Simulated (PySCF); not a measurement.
Computed data (PySCF): PBE0/pcSseg-1 with gauge-including orbitals, geometry: GFN2-xTB. No solvent model, a single conformation, equivalent nuclei averaged, relativity neglected.

Scale: TMS for 1H, 13C (reference shieldings calculated alike). Shifts are as computed. Against solution values, carbons near 30 ppm lie about +3 ppm off and those near 130 ppm about +5 ppm. Of 1211 compounds with measured shifts, 218 miss one by over three times the rms of a fit or turn the order of signals round; such compounds aren't used in these exercises. OH and NH positions are gas-phase values without hydrogen bonding to other molecules.

Task: Order these molecules by the shift of their most deshielded carbon, lowest δ first.
A. CP(C)c1ccco1
B. CC1=C[P@]1(=O)C1CC1
C. C=CC1=CCO[C@@H]1F
D. C#C[Si@@]1(C)[SiH2][SiH2][Si@@H]1O

Result: D (109.5 ppm, terminal alkyne carbon), C (146.7 ppm, fully substituted alkene carbon), A (166.5 ppm, substituted aromatic carbon next to the ring oxygen), B (185.9 ppm, fully substituted alkene carbon).

Task: Order these molecules by the shift of their most deshielded carbon-bound hydrogen, lowest δ first.
A. c1ccc(-c2cnnnc2)cc1
B. CC1=C[P@]1(=O)C1CC1
C. C#C[Si@@]1(C)[SiH2][SiH2][Si@@H]1O
D. C=CC1=CCO[C@@H]1F
E. CP(C)c1ccco1

Result: C (2.30 ppm, hydrogen on a terminal alkyne carbon), D (6.86 ppm, hydrogen on an alkene CH), E (7.62 ppm, hydrogen on an aromatic CH next to the ring oxygen), B (8.90 ppm, hydrogen on an alkene CH), A (9.41 ppm, hydrogen on an aromatic CH next to a ring nitrogen).

Task: How many 13C and 1H signals does each give (equivalence by symmetry and fast rotation, but not about amide C–N or C=N bonds)? `C=CC1=CCO[C@@H]1F`, `CP(C)c1ccco1`, `CC1=C[P@]1(=O)C1CC1`, `c1ccc(-c2cnnnc2)cc1`, `C#C[Si@@]1(C)[SiH2][SiH2][Si@@H]1O`

Result: C=CC1=CCO[C@@H]1F: 6 C, 7 H; CP(C)c1ccco1: 5 C, 4 H; CC1=C[P@]1(=O)C1CC1: 6 C, 7 H; c1ccc(-c2cnnnc2)cc1: 6 C, 4 H; C#C[Si@@]1(C)[SiH2][SiH2][Si@@H]1O: 3 C, 8 H.

Cost: 5 timed runs behind this (PBE0/pcSseg-1 NMR shielding; inputs of 15 to 19 atoms) needed 23 to 96 s of wall time each (median 43 s), on one thread of various Arm Neoverse and Intel Xeon processors (where recorded). Some hosts were shared with other jobs, which can slow a run.
